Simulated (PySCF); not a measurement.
**Computed structure and properties of [At2]−**

System: [At2]− (doublet); start: template (D∞h). Method: PySCF 2.14.0, UKS B3LYP, At def2-SVP with ECP60; non-relativistic Hamiltonian with scalar-relativistic core potentials where named; density fitting; no spin-orbit coupling.

Input of the relaxation:

```python
mol = gto.M(atom='''
At     0.00000     0.00000     1.50000
At     0.00000     0.00000    -1.50000''',
    basis={'At': 'def2-SVP'},
    ecp={'At': 'def2-SVP'},
    charge=-1, spin=1)
mf = dft.UKS(mol, xc='B3LYP')
mf.grids.atom_grid = (50, 194)
mf = mf.density_fit()  # fitting sets: At def2-universal-JKFIT
mf.conv_tol = 1e-08; mf.max_cycle = 55
mf.kernel(dm0)  # dm0: converged density of the start geometry
# quasi-Newton relaxation in Cartesian coordinates to a largest gradient under 0.00045 Eh/bohr, steps kept in the point group
```

Run from Python with OMP_NUM_THREADS=2; the lines above give its settings. Where DIIS fails, smearing, a level shift and second-order steps follow.
It took 5.8 s on 2 threads of Arm Neoverse V2, on a shared host, from the converged density of the start.

Course of the relaxation:

```json
{"step": "0", "energy above end (eV)": "0.4547", "largest force component within the symmetry (eV/Å)": "2.371"}
{"step": "1", "energy above end (eV)": "0.1320", "largest force component within the symmetry (eV/Å)": "1.002"}
{"step": "2", "energy above end (eV)": "0.0354", "largest force component within the symmetry (eV/Å)": "0.433"}
{"step": "3", "energy above end (eV)": "0.0052", "largest force component within the symmetry (eV/Å)": "0.153"}
{"step": "4", "energy above end (eV)": "0.0002", "largest force component within the symmetry (eV/Å)": "0.026"}
{"step": "5", "energy above end (eV)": "0.0000", "largest force component within the symmetry (eV/Å)": "0.003"}
```

Relaxed geometry (D∞h):

```xyz
2

At    0.0000    0.0000    1.7561
At    0.0000    0.0000   -1.7561
```

```json
{"contact": "At2–At1", "Å": "3.512"}
```

On the finer grid (75, 302):

```yaml
HOMO: -1.14 eV
LUMO: 0.71 eV
Dipole_about_the_centre_of_mass: 0.00 D
Spin_squared: 0.752
Set_of_Mulliken_populations_of_At1_outside_the_core_potential: s 4.00, p 11.49, d 10.01
D3_BJ_dispersion_energy_not_in_the_energies: -0.105 eV
```

```tsv
atom	Mulliken (e)	Löwdin (e)	spin (e)
At1	-0.50	-0.50	0.50
At2	-0.50	-0.50	0.50
```

On the grid (50, 194), as all that follows. Harmonic modes: a minimum; lowest 70 cm⁻¹ (negative: unstable), highest 70 cm⁻¹, zero-point energy 0.004 eV.

One start shape was tried, so this needn't be the lowest isomer.

Open shells may have lower solutions than the one found.
